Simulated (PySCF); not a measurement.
**Es(58+): ionisation energy**

Es(58+) [Kr] 4d5 [4d3/2^4 4d5/2^1, M_J = 5/2] → Es(59+) [Kr] 4d4 [4d3/2^4, M_J = 0], as a difference of total energies. Calculation: PySCF 2.14, in an uncontracted even-tempered set (16 s from 9.9 bohr⁻², ratio 2.8; 14 p from 13 bohr⁻², ratio 2.8; 9 d from 13 bohr⁻², ratio 2.8; 3 f from 50 bohr⁻², ratio 3); the two-component X2C-1e Hamiltonian. Correlated levels: [Ar] 3d10 frozen; the 90 highest virtual spinors dropped. "Screened" scales the spin-orbit matrix elements by Boettger's factors to mimic the two-electron term; Breit and QED terms are absent.

```tsv
method	ionisation energy (eV)
GHF (spin-free)	3745.0
GMP2 (spin-free)	3744.8
GHF (screened spin-orbit)	3693.7
GMP2 (screened spin-orbit)	3693.4
```

Breit and QED terms and the two-electron picture change are absent.

The spin-free rows relax to the high-spin LS determinant and lack the spin-orbit shift.

The labels give the starting determinants; with spin-orbit coupling the two ends relaxed to ⟨J²⟩ = 8.75, ⟨L²⟩ = 7.39, ⟨S²⟩ = 2.81 and ⟨J²⟩ = 0.00, ⟨L²⟩ = 2.72, ⟨S²⟩ = 2.72.

For comparison: 3694 ± 6 eV (theoretical estimate listed by NIST; NIST Atomic Spectra Database, ionization energies).
